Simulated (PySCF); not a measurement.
Cost against size for one kind of job: PySCF, PBE0-D3(BJ)/def2-SVP geometry optimisation, gas phase; work: geometry optimisation from a GFN2-xTB start. Hardware: one thread, Arm Neoverse V1, on a shared host. Times come from a shared host and carry two figures at best.

```tsv
species (SMILES)	atoms	electrons	basis functions	SCF cycles	gradient evaluations	wall time
C[CH-]C#N	8	30	76	40	6	8.6 s
BCBC#C	11	34	100	82	12	35 s
BC(B)C#C	11	34	100	50	8	22 s
CC(C)=NC1CC1	18	54	153	31	5	47 s
[S]=[Mo-]([I])([I])([I])[I] (charge -1 and doublet state)	6	271	153	67	7	6.4 min
C1C[C@H]2CNC[C@@H]12	18	54	153	24	4	?
C1CC(N2CC2)C1	18	54	153	58	9	89 s
N=C1CCCCC1	18	54	153	32	5	48 s
[AsH3+][AlH2-][CH]1CCC1	18	82	166	113	18	4.4 min
CCC#[N+][BH2-]N([SiH3])[SiH3]	21	78	185	108	16	4.9 min
```

Task: Estimate the withheld figures.

Result: `C1C[C@H]2CNC[C@@H]12`: 37 s.

Task: With all rows, how does the wall time grow with the number of basis functions N?

Result: A straight line through log(time) against log(N) has slope 3.5 between N = 76 and 185, and the rows scatter about it by a factor of about 2.2 (standard error of the fit). This is a fit to these rows, whose iteration counts differ, not the method's formal scaling.

Task: Which species took longest, and how many times the shortest run?

Result: `[S]=[Mo-]([I])([I])([I])[I]`, at 6.4 min: about 45 times the shortest (8.6 s).
